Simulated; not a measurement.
The numbers below are computed, except where a source is named.
Task: Es V, configuration [Xe] 4f14 5d10 5f9 6s1 6p6 7p1 (not the ground configuration). Code: a radial shooting solver on a logarithmic mesh with Libxc functionals. Model: Dirac Kohn-Sham, PBE, spin-unpolarised, spherical densities, point nucleus; open shells fill j = l - 1/2 first.

Spin-orbit splittings of the eigenvalues, e(l+1/2) - e(l-1/2), with zeta = 2 splitting/(2l+1) and mean radii in bohr:

| shell | occ. | splitting (eV) | zeta (eV) | <r> j=l-1/2 | <r> j=l+1/2 |
|---|---|---|---|---|---|
| 2p | 6 | 5558 | 3705 | 0.04023 | 0.05148 |
| 3p | 6 | 1305 | 870.2 | 0.1228 | 0.1430 |
| 3d | 10 | 252.2 | 100.9 | 0.1227 | 0.1285 |
| 4p | 6 | 352.8 | 235.2 | 0.2808 | 0.3193 |
| 4d | 10 | 62.86 | 25.14 | 0.3132 | 0.3243 |
| 4f | 14 | 17.35 | 4.956 | 0.3076 | 0.3129 |
| 5p | 6 | 90.68 | 60.46 | 0.5958 | 0.6762 |
| 5d | 10 | 13.53 | 5.410 | 0.7391 | 0.7660 |
| 5f | 9 | 2.077 | 0.5935 | 1.023 | 1.046 |
| 6p | 6 | 16.53 | 11.02 | 1.352 | 1.560 |
| 6d | 0 | ? | ? | 2.006 | 2.081 |
| 7p | 1 | 3.418 | 2.278 | 3.023 | 3.375 |

Estimate the 6d splitting.

Result: 1.605 eV (zeta = 0.6421 eV).

Timing: the run behind this took 0.21 s on one thread of AMD EPYC 7R43. The host was shared with other jobs.
